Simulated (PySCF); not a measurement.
SMILES [CH3][Sn]([Br])([Br])[Br], CH₃Br₃Sn: shieldings with and without spin–orbit coupling

Bonds: Sn1-C2 2.130 Å, Sn1-Br6 2.476 Å, Sn1-Br7 2.473 Å, Sn1-Br8 2.474 Å. C2 carries H3, H4, H5.

[PySCF 2.14.0: GIAO shieldings; PBE0/pcSseg-1 (x2c-TZVPall-2c with s functions decontracted on Br, x2c-TZVPall-2c with s functions decontracted on Sn), no solvent, Gaussian nuclear model, PBE0-D3(BJ)/def2-SVP geometry]

Equivalent atoms are averaged.

Isotropic shieldings, SFX2C-1e:
```tsv
atoms	σ (ppm)
Sn1	2286
Br6/Br7/Br8	2377
C2	167.9
H3/H4/H5	29.81
```

**Question.** Give the shieldings of the two-component calculation and the changes.

**Answer.** 
| atoms | place against the nearest atom past Zn | spin change | σ, full (ppm) |
| --- | --- | --- | --- |
| Sn1 | itself | +1335 | 3621 |
| Br6/Br7/Br8 | itself | +342 | 2719 |
| C2 | bonded | +0.9 | 168.8 |
| H3/H4/H5 | 2 bonds away | -0.25 | 29.56 |

Spin change: spin–orbit X2C less spin-free X2C; at a heavy nucleus it also holds the spin-dependent field terms, which shield all compounds of the element alike (a few ppm at F already). Among H and C the largest spin change is at C2 (bonded): shielded by 0.9 ppm, so its chemical shift falls against a spin-free estimate.

**Question.** How much does spin–orbit coupling lower the total energy, and what happens to the HOMO–LUMO gap?

**Answer.** With screened-nuclear spin–orbit coupling the energy falls by 28.7 eV, nearly all of it in the cores of the heavy atoms; the gap goes from 6.00 to 5.93 eV.

Of two timed runs behind this (inputs of 8 atoms), the shorter took 4.6 min of wall time and the longer 17 min, on one thread of Arm Neoverse V1. The hosts were shared with other jobs, which can slow a run.
